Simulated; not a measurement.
The same redistribution along the group Ti, Zr, Hf.

Isolated molecules relaxed with PBE0-D4/def2-TZVP; ΔE leaves out vibrations. CCSD(T)/CBS is the MP2 limit (def2-TZVPP, def2-QZVPP) plus CCSD(T) − MP2 in def2-TZVPP, frozen cores. DFT in def2-TZVPP. def2 core potentials past Kr. For Hf, Ti, Zr outer-core shells are correlated without core-valence functions, which leaves a few kJ/mol of doubt a bond. Scalar relativity is left out up to krypton. One conformer a species, not always the lowest.

```csv
reaction,ωB97M-V (kcal/mol),r2SCAN-D4 (kcal/mol),CCSD(T)/CBS(def2) (kcal/mol)
`[Cl][Ti]([Cl])([Cl])[Cl]` + `O[SiH](Cl)CF` → `[F][Ti]([Cl])([Cl])[Cl]` + `O[SiH](Cl)CCl`,-15.0,-14.2,-13.3
`[Cl][Zr]([Cl])([Cl])[Cl]` + `O[SiH](Cl)CF` → `[F][Zr]([Cl])([Cl])[Cl]` + `O[SiH](Cl)CCl`,-14.6,-14.0,-14.1
`[Cl][Hf]([Cl])([Cl])[Cl]` + `O[SiH](Cl)CF` → `[F][Hf]([Cl])([Cl])[Cl]` + `O[SiH](Cl)CCl`,-14.7,-14.4,-14.7
```

Largest T1 diagnostic: 0.025, for `[Cl][Ti]([Cl])([Cl])[Cl]`.

Wall-clock times of runs on species here (5 to 9 atoms): PBE0-D4/def2-TZVPP single point (8 runs), 2.1 to 6 s each; CCSD(T)/def2-TZVPP single point (8 runs), 29 s to 3.4 min each. They ran on 4 threads of various Arm Neoverse and Intel Xeon processors. The hosts were shared, and the program was a development build.
